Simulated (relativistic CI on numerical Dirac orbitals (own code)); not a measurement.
# What each ingredient does to the levels of At39+

Base calculation: Dirac-Coulomb-Breit CI, separate exchange-only KLI orbitals for each configuration, model QED (radiative potential, 1s self-energy scaled to tabulated hydrogen-like ionisation energies), unscaled Slater integrals.

Configurations in the expansion (outside the closed core [Ar] 3d10): 4s2 4p6 4d10, 4s2 4p6 4d9 4f, 4s2 4p5 4d10 4f, 4s 4p6 4d10 4f, 4s2 4p6 4d9 5s, 4s2 4p6 4d9 5p, 4s2 4p6 4d9 5d, 4s2 4p5 4d10 5s, 4s2 4p6 4d9 5f, 4s2 4p5 4d10 5p, 4s2 4p6 4d9 5g, 4s2 4p6 4d9 6s, 4s2 4p5 4d10 5d, 4s 4p6 4d10 5s, 4s2 4p6 4d9 6p, 4s2 4p6 4d9 6d, 4s2 4p5 4d10 5f, 4p6 4d10 4f2, 4p6 4d9 4f3, 4p5 4d10 4f3, 4p6 4d9 4f2 5s, 4p6 4d9 4f2 5p, 4p6 4d9 4f2 5d. Double excitations out of closed p, d and f shells are left out; levels of such configurations are missing from the list, as are those of other unlisted configurations, and high levels can miss mixing partners. These lack a partner that the ground configuration has and come out too high: 4s2 4p5 4d10 5s, 4s2 4p6 4d9 5f, 4s2 4p5 4d10 5p, 4s2 4p6 4d9 5g, 4s2 4p6 4d9 6s.

Variants: (1) valence Slater integrals scaled by 0.9; (2) one mean potential for all configurations; (3) non-relativistic limit. Shifts of the energy above 4s2 4p6 4d10 1S_0, in eV, for the lowest level and the first level of each name with at least 55 % of one term (blank where a level changes its place among those of its configuration and J or its character, or is not in the variant):

```
               Level     Base    Δ(1)    Δ(2)      Δ(3)
   4s2 4p6 4d10 1S_0    0.000   0.000   0.000     0.000
4s2 4p6 4d9 4f 3P°_0  244.232  +1.268  -0.215    -1.655
4s2 4p6 4d9 4f 3P°_1  247.764  +1.023  -0.215    -5.187
4s2 4p6 4d9 4f 3H°_5  252.985  +0.376  -0.214    -3.713
4s2 4p6 4d9 4f 3F°_3  257.134  +0.016  -0.214          
4s2 4p6 4d9 4f 3H°_6  260.102  +0.564  -0.215   -10.830
4s2 4p6 4d9 4f 3F°_4  266.238  -0.016  -0.215   -12.245
4s2 4p6 4d9 4f 3G°_5  268.440  -0.249  -0.215          
4s2 4p6 4d9 4f 3D°_1  273.946  +0.067  -0.216   -20.039
4s2 4p6 4d9 4f 3H°_4  287.172  +0.405  -0.216          
4s2 4p6 4d9 4f 3G°_3  295.949  -0.415  -0.216   -37.600
4s2 4p6 4d9 4f 1P°_1  337.217  -5.532  -0.236   -25.050
4s2 4p5 4d10 4f 3D_1  513.104  +0.834  -0.279   -47.124
4s2 4p5 4d10 4f 3D_2  518.519  +0.423  -0.279   -52.539
4s2 4p5 4d10 4f 3G_4  519.235  +0.185  -0.278   -49.836
4s2 4p5 4d10 4f 3G_5  525.967  +0.421  -0.281   -56.569
4s2 4p5 4d10 4f 3F_4  534.081  -0.384  -0.279          
4s2 4p5 4d10 4f 1D_2  537.024  -0.790  -0.280          
 4s2 4p6 4d9 5s 3D_3  588.500  +0.115  -0.038  +106.352
 4s2 4p6 4d9 5s 1D_2  589.839  -0.019  -0.024          
 4s2 4p6 4d9 5s 3D_1  624.031  +0.103  +0.055   +70.822
 4s2 4p6 4d9 5s 3D_2  624.984  -0.007  +0.064
```

At this charge energies of transitions that change n are usually good to better than 1 %, and those within a shell (Δn = 0) to a few per cent.

Ionisation energy from the two ground configurations alone: base 1947.84 eV. The NIST ASD value (theoretical) is 1948 eV.

LS names give the leading component of a level, which can be under half, so a name can repeat, a term be missing and a line seem to break the LS rules.

Time and hardware: 4 timed runs behind this needed 2.7 to 3.9 s of wall time each, on one thread of Intel Xeon Platinum 8488C (Sapphire Rapids). The hosts were shared with other jobs.
